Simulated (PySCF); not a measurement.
CH₃Zn (SMILES [CH3][Zn]), doublet, at a GFN2-xTB geometry (such geometries of metal compounds can be far from the true shape) (the spin is typed, not shown lowest), with bond 3-2 at 1.6 times its length.

PySCF was given this input:
```python
from pyscf import gto, scf, dft

mol = gto.Mole()
mol.atom = '''
    Zn   -0.38392717   -0.22517148   -0.29469127
    C     1.19468286    0.70067589    0.91700364
    H     2.06362388   -0.54084825    1.76203185
    H     0.74205525    1.38249865    1.62850049
    H     1.86989167    1.24386721    0.26506955
'''
mol.basis = '6-31g*'
mol.spin = 1
mol.verbose = 4
mol.build()

mf = dft.UKS(mol)
mf.xc = 'b3lyp'
mf.kernel()
mf.analyze()
```

What dipole moment does B3LYP/6-31G* (PySCF) give?

0.72 D

Give the HOMO energy at the level B3LYP/6-31G*.

-4.95 eV

What number of basis functions does B3LYP/6-31G* give?

54

What is the computed total energy (B3LYP/6-31G*)?

-1818.8726 Eh

Predict the <S^2> from B3LYP/6-31G*.

0.757

These values belong to the state on which the SCF converged, which isn't shown to be the lowest.
